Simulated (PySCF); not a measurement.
Compound: C₂H₄AsO₂ (charge -1).
Atom-mapped SMILES: `[O:1]=[C:2]([O-:3])[CH2:4][AsH2:5]` (hydrogens: H6, H7 on C4; H8, H9 on As5)

Torsions of this conformer, `[O:1]=[C:2]([O-:3])[CH2:4][AsH2:5]`: O1–C2–C4–As5 -2°, H–As5–C4–C2 -167°, H–As5–C4–C2 -80°.

The closed-shell ground state was solved at several levels (PySCF, density fitting, gas phase). The structure is a single GFN2-xTB conformer in the gas phase; no vibrational or solvent corrections. Relativistic effects, spin–orbit coupling among them, are left out although an element past zinc is present. No diffuse functions stand in pcJ-1 (pcSseg-1 on As) and pcSseg-1, which bears on an anion's orbital energies.

```csv
level,basis functions,total energy (Eh),HOMO (eV),LUMO (eV),gap (eV)
PBE0/def2-SVPD,156,-2464.0487,-1.84,4.17,6.01
PBE0/pcSseg-1,129,-2464.2133,-1.44,4.95,6.39
B3LYP/pcJ-1 (pcSseg-1 on As),189,-2464.8136,-1.15,4.70,5.85
```

Q: What might wB97X-D/def2-SVPD (156 basis functions) give for the same quantities?

A: Total energy -2464.5559 Eh, HOMO -3.71 eV, LUMO 5.73 eV, gap 9.44 eV.

Q: Over all these levels, which gives the widest orbital gap and which the narrowest?

A: wB97X-D/def2-SVPD (range-separated hybrid) has the widest, 9.44 eV, and B3LYP/pcJ-1 (pcSseg-1 on As) (global hybrid, 20 % exact exchange) the narrowest, 5.85 eV. Functional and basis both differ between the two, so the spread mixes both effects.

wB97X-D is run here without its empirical dispersion term; that term would change no orbital, density or response property at a fixed geometry.

Timing: 4 timed runs behind this (inputs of 9 atoms) took 11 to 70 s of wall time each, on one thread of Arm Neoverse N1 or Arm Neoverse V1. Among them: PBE0/pcSseg-1 NMR shielding, 11 s; TDDFT PBE0/def2-SVPD, 16 s; TDDFT wB97X-D/def2-SVPD, 39 s. The times give a sense of scale, and aren't a controlled comparison. The hosts were shared with other jobs, which can slow a run.
